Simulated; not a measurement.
Species: BOF, charge 0, singlet. BOF (SMILES O=BF).
B3LYP-D3(BJ)/def2-TZVP minimum from the program:
```
B
O 1 1.2071
F 1 1.2860 2 180.00
```
Charge 0, spin multiplicity 1.

Total energies in hartree. UHF or UKS for unpaired electrons; spin-orbit terms are left out. Correlated methods leave the cores frozen. No relativity. For partners of very few electrons the exact lower level stands in for a higher one.

```csv
species,HF/cc-pVTZ,CCSD(T)/cc-pVTZ,HF/cc-pVQZ,CCSD(T)/cc-pVQZ,CCSDT(Q)/cc-pVTZ
1: BOF (SMILES O=BF),-199.15531,-199.74393,-199.17166,-199.80653,-199.74522
2: F (doublet),-99.40552,-99.62036,-99.41377,-99.65026,-99.62061
3: B (doublet),-24.53207,-24.59810,-24.53297,-24.60084,-24.59852
4: O (triplet),-74.81176,-74.97396,-74.81729,-74.99357,-74.97430
```

Problem. Work out the enthalpy of formation at 298 K (by atomisation, with harmonic B3LYP-D3(BJ) thermal terms and the atoms' measured values of the G2/97 table; no spin-orbit terms) in kcal/mol: take Hartree-Fock from cc-pVQZ, extrapolate the CCSD(T) correlation energy as X^-3 (X = 3, 4), and add CCSDT(Q) - CCSD(T) in cc-pVTZ. The further terms named in the bracket sum to +0.34997 hartree. 1 hartree = 627.51 kcal/mol.

Solution. 
Species 1: correlation (64·(-0.63487) - 27·(-0.58862))/37 = -0.66862; step -0.00129; E1 = -199.17166 + (-0.66862) + (-0.00129) = -199.84157
Species 2: correlation (64·(-0.23649) - 27·(-0.21484))/37 = -0.25229; step -0.00025; E2 = -99.41377 + (-0.25229) + (-0.00025) = -99.66631
Species 3: correlation (64·(-0.06787) - 27·(-0.06603))/37 = -0.06921; step -0.00042; E3 = -24.53297 + (-0.06921) + (-0.00042) = -24.60260
Species 4: correlation (64·(-0.17628) - 27·(-0.16220))/37 = -0.18655; step -0.00034; E4 = -74.81729 + (-0.18655) + (-0.00034) = -75.00418
+1·E1 -1·E2 -1·E3 -1·E4 +0.34997 = -0.21851 hartree = -137.1 kcal/mol. Measured: -145.1 kcal/mol, -607.0 kJ/mol (CRC Handbook, as tabulated in the package chemicals); atomic spin-orbit terms, which the calculations lack, would raise the computed values. The composite differs from it by +8.0 kcal/mol; core, relativistic and spin-orbit terms are not in it. So large a gap may also come from a fault of the table, which was not checked at its source.
